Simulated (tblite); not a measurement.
Computed with GFN2-xTB (tblite): harmonic, unscaled wavenumbers at the GFN2-xTB geometry, gas phase. Against measured fundamentals such values can be off by several per cent, at times by over 20. Modes of hydrogen on silicon and sulfur can be 10 to 20 % off. One conformer each. Open shells enter through the occupations alone, without spin polarisation, and single modes of such species can be off by tens of per cent. Thermal functions are those of the rigid rotor and harmonic oscillator, without mixing of conformers.

Question: Order these by their heat capacity Cp at 200 K, highest first (J/(mol K)).
A. `CC[C@@H]1C[C@@H]2O[C@H]1OCS2`
B. `COC[C@H](C)[O]` [radical]
C. `F[C@@H]1CCCC[C@@H](F)C1`
D. `CN(CC1CC1)[SiH2]S`

Answer: D (131.3), A (111.3), C (102.5), B (84.9).

| SMILES | atoms | mass (u) | symmetry number | modes under 300 cm⁻¹ | ZPE (kJ/mol) | S translation (J/(mol K)) | S rotation | S vibration | S spin | S | Cp |
| --- | --- | --- | --- | --- | --- | --- | --- | --- | --- | --- | --- |
| CN(CC1CC1)[SiH2]S | 21 | 147.05 | 1 | 9 | 442.5 | 162.8 | 120.0 | 102.0 | 0.0 | 384.8 | 131.3 |
| CC[C@@H]1C[C@@H]2O[C@H]1OCS2 | 22 | 160.06 | 1 | 6 | 480.5 | 163.9 | 119.6 | 57.0 | 0.0 | 340.4 | 111.3 |
| F[C@@H]1CCCC[C@@H](F)C1 | 21 | 134.09 | 2 | 5 | 472.7 | 161.6 | 111.7 | 50.1 | 0.0 | 323.4 | 102.5 |
| COC[C@H](C)[O] | 15 | 89.06 | 1 | 4 | 326.1 | 156.5 | 106.3 | 35.8 | 5.8 | 304.4 | 84.9 |

Entropies and Cp are for 200 K and 1 bar.

Cost: 4 timed runs behind this (GFN2-xTB harmonic vibrations; inputs of 15 to 22 atoms) took 0.88 to 2.9 s of wall time each, on one thread of various Arm Neoverse and Intel Xeon processors. The hosts were shared, so the times are rough.
